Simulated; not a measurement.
Gas-phase electronic energies from the program, PBE0-D4/def2-TZVP geometries. CCSD(T)/CBS is the MP2 limit (def2-TZVPP, def2-QZVPP) plus CCSD(T) − MP2 in def2-TZVPP, frozen cores. Functionals use def2-TZVPP. B3LYP here is the variant with VWN-RPA as its local correlation; programs differ in this. Each species was taken in one conformer, which may not be the lowest.

Consider the cleavage of the Si–B bond: `CB([SiH3])S` + `CB1CN1` → `CB1CN1[SiH3]` + `CBS`.

Is it downhill or uphill in electronic energy at CCSD(T)/CBS, and by how much? (Best estimate.)

The program gave: Downhill: ΔE = -0.90 eV.

What do these levels give: r2SCAN-D4, B3LYP-D4, ωB97X-V, ωB97M-V, PBE, PBE0, B3LYP, HF/def2-TZVPP, SCS-MP2/def2-TZVPP, CCSD/def2-TZVPP, MP2/def2-QZVPP, HF/CBS(def2)? (Best estimate.)

The calculation gave: r2SCAN-D4 -0.86, B3LYP-D4 -0.91, ωB97X-V -0.88, ωB97M-V -0.91, PBE -0.71, PBE0 -0.78, B3LYP -0.92, HF/def2-TZVPP -1.16, SCS-MP2/def2-TZVPP -1.01, CCSD/def2-TZVPP -0.94, MP2/def2-QZVPP -0.99, HF/CBS(def2) -1.18 eV.

Largest T1 diagnostic among the species: 0.014.

From PBE to PBE0 (25 % exact exchange), in def2-TZVPP and without D4, ΔE moves by −0.07 eV. In def2-TZVPP, CCSD(T) changes the Hartree–Fock value by +0.26 eV (the triples alone add +0.03 eV) and MP2 changes it by +0.18 eV.

Wall times of runs on species here (8 to 13 atoms): PBE0-D4/def2-TZVPP single point (4 runs), 2.2 to 4.2 s each on 2 to 4 threads; PBE0-D4/def2-TZVP vibrational analysis (3 runs), 62 s to 3 min each on 2 threads. They ran on various AMD EPYC, Arm Neoverse and Intel Xeon processors (where recorded). Some hosts were shared, and the program was a development build.
